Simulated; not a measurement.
SiWC5O5F3, that is [W(SiF3)(CO)5]- with one electron fewer, relaxed as a doublet with UKS r2SCAN-D4/def2-SVP, starting from the r2SCAN-D4/def2-SVP geometry of the charge -1 singlet. Force threshold 0.03 eV/Å.

In the def2 sets W takes a core potential; there is no spin–orbit coupling.

Start:

```xyz
15

W    -0.102    0.008    0.592
Si    0.347   -0.033   -1.939
F    -0.726    0.778   -2.888
F     0.374   -1.500   -2.682
F     1.771    0.602   -2.463
C    -0.475    0.050    2.581
O    -0.693    0.078    3.725
C     0.187   -2.026    0.539
O     0.359   -3.169    0.466
C    -0.336    2.034    0.359
O    -0.457    3.174    0.187
C    -2.071   -0.267    0.080
O    -3.170   -0.425   -0.252
C     1.924    0.275    0.809
O     3.070    0.423    0.887
```

| step | energy (eV) | largest force component (eV/Å) | SCF passes |
| --- | --- | --- | --- |
| 1 | -33249.4819 | 2.722 | 37 |
| 2 | -33249.7083 | 0.679 | 42 |
| 3 | -33249.7262 | 0.652 | 39 |
| 4 | -33249.7521 | 0.658 | 37 |
| 5 | -33249.7586 | 0.452 | 36 |
| 6 | -33249.7725 | 0.212 | 35 |
| 7 | -33249.7860 | 0.560 | 34 |
| 8 | -33249.8047 | 0.850 | 33 |
| 9 | -33249.8323 | 0.863 | 30 |
| 10 | -33249.8676 | 1.426 | 32 |
| 11 | -33249.8942 | 1.209 | 32 |
| 12 | -33249.9153 | 0.479 | 32 |
| 13 | -33249.9235 | 0.223 | 30 |
| 14 | -33249.9264 | 0.215 | 26 |
| 15 | -33249.9280 | 0.145 | 25 |
| 16 | -33249.9283 | 0.034 | 25 |
| 17 | -33249.9289 | 0.029 | 26 |

Force components are those of the run's own axes.

End:

```xyz
15

W     0.083    0.202    0.529
Si    0.102   -0.300   -1.998
F    -1.064    0.437   -2.847
F    -0.035   -1.864   -2.392
F     1.498    0.201   -2.655
C    -0.648   -0.225    2.382
O    -1.092   -0.502    3.406
C     0.524   -1.819    0.471
O     0.802   -2.931    0.447
C    -0.217    2.266    0.448
O    -0.373    3.400    0.386
C    -1.909    0.067   -0.020
O    -3.015    0.027   -0.320
C     2.114    0.452    0.967
O     3.229    0.590    1.196
```

By distances, no bond broke or formed. The bond that changes most is W1–C14, from 2.05 to 2.09 Å (atoms count from 1).

No frequencies were taken in this run, so the end may be a saddle point.

Run time 6.8 min (4 threads of Intel Xeon on a shared host).
